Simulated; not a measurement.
The numbers below are computed, except where a source is named.
Question: These are the eigenvalues of the occupied orbitals of an atom or ion with whole-number occupations (hartree). Level of theory: non-relativistic Kohn-Sham, PBE, spin-polarised, spherical densities, point nucleus (a radial shooting solver on a logarithmic mesh with Libxc functionals).

orbital  eigenvalue
1s down   -4094.055
1s up     -4094.054
2s up     -766.1902
2s down   -766.1591
2p up     -744.3344
2p down   -744.3165
3s up     -239.7336
3s down   -239.2587
3p up     -229.0494
3p down   -228.6215
3d up     -209.1515
3d down   -208.8498
4s up     -100.8850
4s down   -100.4768
4p up     -95.87474
4p down   -95.45994
4d up     -86.64532
4d down   -86.20218
4f up     -74.28413
4f down   -73.74234

Which element is it, and in what charge state? The configuration may be excited. Open shells, if any, are filled with parallel spins first.

Answer: Z = 96, curium, charge +42: Cm42+ in [Kr] 4d10 4f8. The list shows which subshells hold electrons but not how many an open one holds; the 1s level, -4094.1 hartree, gives Z - s = 90.5 by -(Z - s)^2/2, which with screening narrows Z to a few neighbours, and the depths of the outer levels then fix element, charge and occupations together.

The run behind this needed 0.17 s of wall time on one thread (processor not recorded).
